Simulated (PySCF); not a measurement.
Choosing a molecule for a target property.

All species are isolated and taken at one optimised geometry, non-relativistic unless stated. Electronic properties by PySCF.

The conformers computed, where there is a choice (atom-mapped SMILES and torsion angles):
- `[CH3:1][CH:2]([CH3:3])[O:4][C:5]1=[CH:6][O:7][BH2-:8][O+:9]=[CH:10]1`: C1–C2–O4–C5 166°, C2–O4–C5–C6 -93°
- `[GeH3:1][O:2][SiH2:3][CH:4]1[CH2:5][CH2:6][CH2:7]1`: Ge1–O2–Si3–C4 1°, O2–Si3–C4–C5 -53°
- `[O:1]=[P:2]([OH:3])([CH:4]1[CH2:5][CH2:6]1)[CH:7]1[CH2:8][CH2:9]1`: O1–P2–C4–C5 -40°, O1–P2–C7–C8 -30°, H–O3–P2–O1 -26°

The conformers of `CP1(=O)CCC(=O)CC1` aren't listed.

(1) Wanted: HOMO energy between -9 eV and -8.6 eV (CAM-B3LYP/def2-SVPD) and lowest triplet excitation (Tamm–Dancoff) above 5 eV (TDA CAM-B3LYP/def2-SVPD), at PBE0-D3(BJ)/def2-SVP geometries. Which candidate meets both?
A. `CC(C)OC1=CO[BH2-][O+]=C1`
B. `FC(F)(F)C1=CC(=[O]->[Cu]2(<-[CH]#[CH]->2)[O]1)C(F)(F)F`
C. `O=P(O)(C1CC1)C1CC1`
D. `[GeH3][O][SiH2]C1CCC1`

(2) Wanted: HOMO–LUMO gap between 8 eV and 9.4 eV (CAM-B3LYP/def2-SVPD) and lowest singlet excitation below 7 eV (TDDFT CAM-B3LYP/def2-SVPD), at PBE0-D3(BJ)/def2-SVP geometries. Which candidate meets both?
A. `CP1(=O)CCC(=O)CC1`
B. `[GeH3][O][SiH2]C1CCC1`
C. `CC(C)OC1=CO[BH2-][O+]=C1`
D. `OP(=O)(C1CC1)C1CC1`
E. `FC(F)(F)C1=CC(=[O]->[Cu]2(<-[CH]#[CH]->2)[O]1)C(F)(F)F`

## Answers

(1) D. Computed values:
| species | HOMO energy | lowest triplet excitation (Tamm–Dancoff) |
| --- | --- | --- |
| O=P(O)(C1CC1)C1CC1 | -9.20 eV | 7.18 eV |
| [GeH3][O][SiH2]C1CCC1 | -8.93 eV | 6.52 eV |
| FC(F)(F)C1=CC(=[O]->[Cu]2(<-[CH]#[CH]->2)[O]1)C(F)(F)F | -8.82 eV | 2.80 eV |
| CC(C)OC1=CO[BH2-][O+]=C1 | -8.36 eV | 2.50 eV |

(2) A. Computed values:
```csv
species,HOMO–LUMO gap,lowest singlet excitation
CC(C)OC1=CO[BH2-][O+]=C1,7.00 eV,3.80 eV
FC(F)(F)C1=CC(=[O]->[Cu]2(<-[CH]#[CH]->2)[O]1)C(F)(F)F,7.41 eV,3.98 eV
CP1(=O)CCC(=O)CC1,9.13 eV,4.34 eV
[GeH3][O][SiH2]C1CCC1,9.72 eV,6.80 eV
OP(=O)(C1CC1)C1CC1,10.30 eV,7.38 eV
```

Time and hardware: 5 timed runs behind this (TDDFT CAM-B3LYP/def2-SVPD; inputs of 19 to 21 atoms) took 3 to 9.1 min of wall time each (median 7.1 min), on 1 to 2 threads of various AMD EPYC, Arm Neoverse and Intel Xeon processors. The hosts were shared, so the times are rough.
